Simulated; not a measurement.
Cost and result for the atomization energy of `NCC([SiH3])S` (14 atoms, 13 bonds).

```xyz
14

N    -1.5387    0.2940    0.5989
C    -0.3036    1.0547    0.6434
C     0.8491    0.1864    0.1656
Si    0.5100   -0.5963   -1.5231
S     1.3056   -1.1134    1.3556
H    -1.5374   -0.4080    1.3298
H    -2.3416    0.8883    0.7555
H    -0.4019    1.8994   -0.0472
H    -0.0667    1.4682    1.6353
H     1.7560    0.7933    0.0798
H     1.8139   -0.9813   -2.1270
H    -0.3235   -1.8172   -1.3942
H    -0.1580    0.3855   -2.4199
H     0.4367   -2.0537    0.9475
```

Total charge 0; spin multiplicity 1. Geometry: relaxed with PBE0-D4/def2-TZVP. It is one conformer, not always the lowest. Program: an electronic-structure code. All runs use 4 threads of a server CPU on a shared host. Times are those of one run each, without the atoms' runs, and a repeat can differ threefold. Electronic energies, without spin–orbit coupling; frozen cores. CCSD(T)/CBS adds CCSD(T) − MP2 in def2-TZVPP to the MP2 limit, and its time is that of the two runs behind it. T1 = 0.011. B3LYP takes the VWN-RPA correlation (the form of Gaussian; ORCA's B3LYP/G).

CCSD(T)/CBS is a level of theory with its own doubt, some kJ/mol a heavy atom from the limit and from the frozen cores, so smaller differences don't rank the functionals.

| level | functions | wall time | atomization (kJ/mol) | difference from CCSD(T)/CBS | per bond |
| --- | --- | --- | --- | --- | --- |
| LDA (SPW92)/def2-TZVPP | 303 | 4.1 s | 5463.6 | 663.8 | 51.1 |
| BLYP-D4/def2-TZVPP | 303 | 6 s | 4778.3 | -21.5 | -1.6 |
| r2SCAN-D4/def2-TZVPP (with forces) | 303 | 12 s | 4789.9 | -9.9 | -0.8 |
| CAM-B3LYP-D4/def2-TZVPP | 303 | 12 s | 4814.5 | 14.7 | 1.1 |
| r2SCANh-D4/def2-TZVPP | 303 | 14 s | 4768.2 | -31.6 | -2.4 |
| CCSD(T)/def2-SVP | 123 | 15 s | 4513.1 | -286.7 | -22.0 |
| B3LYP-D4/def2-TZVPP (with forces) | 303 | 15 s | 4800.9 | 1.1 | 0.1 |
| PBE-QIDH/def2-TZVPP | 303 | 19 s | 4756.9 | -42.9 | -3.3 |
| B97M-V/def2-TZVPP | 303 | 19 s | 4807.1 | 7.3 | 0.6 |
| B2PLYP/def2-TZVPP | 303 | 20 s | 4731.2 | -68.6 | -5.3 |
| MP2/def2-QZVPP | 581 | 83 s | 4774.5 | -25.3 | -1.9 |
| CCSD(T)/def2-TZVPP | 303 | 14 min | 4669.0 | -130.8 | -10.1 |
| CCSD(T)/CBS(def2) | – | 16 min | 4799.8 | 0.0 | 0.0 |

The D4 term adds +55.9 kJ/mol with B3LYP and +29.4 kJ/mol with PBE0; it sums over pairs of atoms, weighted by their polarisabilities, and B3LYP, whose exchange is more repulsive, gets the larger term. From PBE to PBE0 (25 % exact exchange), in def2-TZVPP and without D4, the atomization energy moves by −58.0 kJ/mol: exact exchange takes away binding that semilocal exchange gives to molecules. In def2-TZVPP, CCSD(T) changes the Hartree–Fock value by +1222.1 kJ/mol (the triples alone add +66.2 kJ/mol) and MP2 changes it by +1250.4 kJ/mol; breaking electron pairs costs correlation energy, which Hartree–Fock lacks.

Hardware used for the timed runs behind this: 2 to 4 threads of Intel Xeon Platinum 8488C (where recorded). Some machines were shared, and the program was a development build.
